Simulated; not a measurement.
Og I, 118 electrons, occupied as [Rn] 5f14 6d10 7s2 7p6 (a chosen configuration; the ground configuration is not known).

Method: scalar-relativistic Kohn-Sham, BLYP, spin-polarised, spherical densities, finite nucleus; Fermi nuclear charge, rms radius 6.14 fm (estimated from 0.836 A^(1/3) + 0.57 fm); computed with a radial shooting solver on a logarithmic mesh with Libxc functionals.

Energy parts (hartree):
total: -54159.0027
kinetic: 75579.1377
electron-nucleus: -147808.5397
Hartree: 18828.4216
exchange-correlation: -758.0223

Orbitals (lengths in bohr, moments of r in powers of bohr):
\begin{tabular}{lrrrrr}
orbital & occ. & eigenvalue (hartree) & <1/r> & <r^2> & <r> \\ \hline
1s & 2 & -8184.334 & 217.3 & 0.0001153 & 0.008801 \\
2s & 2 & -1713.630 & 51.20 & 0.001664 & 0.03707 \\
2p & 6 & -1232.609 & 33.78 & 0.001858 & 0.03876 \\
3s & 2 & -465.7441 & 17.90 & 0.01098 & 0.09760 \\
3p & 6 & -338.4130 & 13.26 & 0.01390 & 0.1092 \\
3d & 10 & -269.7812 & 11.78 & 0.01202 & 0.1015 \\
4s & 2 & -137.1794 & 7.770 & 0.04896 & 0.2081 \\
4p & 6 & -96.09253 & 6.068 & 0.06464 & 0.2385 \\
4d & 10 & -70.05948 & 5.389 & 0.06999 & 0.2469 \\
4f & 14 & -47.00864 & 5.007 & 0.06240 & 0.2330 \\
5s & 2 & -37.95369 & 3.701 & 0.1851 & 0.4068 \\
5p & 6 & -24.07619 & 2.939 & 0.2563 & 0.4780 \\
5d & 10 & -14.38476 & 2.520 & 0.3239 & 0.5352 \\
5f & 14 & -5.68075 & 2.113 & 0.4303 & 0.6111 \\
6s & 2 & -8.14254 & 1.741 & 0.7160 & 0.8024 \\
6p & 6 & -4.10722 & 1.332 & 1.115 & 1.000 \\
6d & 10 & -1.31849 & 0.9997 & 1.912 & 1.300 \\
7s & 2 & -1.01454 & 0.7269 & 3.584 & 1.791 \\
7p & 6 & -0.25530 & 0.4674 & 8.382 & 2.709 \\
\end{tabular}

The highest occupied level is 7p at -6.947 eV. The density falls to 0.001 e/bohr^3 at r = 4.80 bohr. The electron density at the nucleus is 7.187e+07 e/bohr^3 (large components only). Summed over all electrons, <r^2> = 98.17 bohr^2, which gives a Langevin (diamagnetic) susceptibility term of -77.8 x 10^-6 cm^3/mol.

Run time: the run behind this took 0.5 s on one thread (processor not recorded).
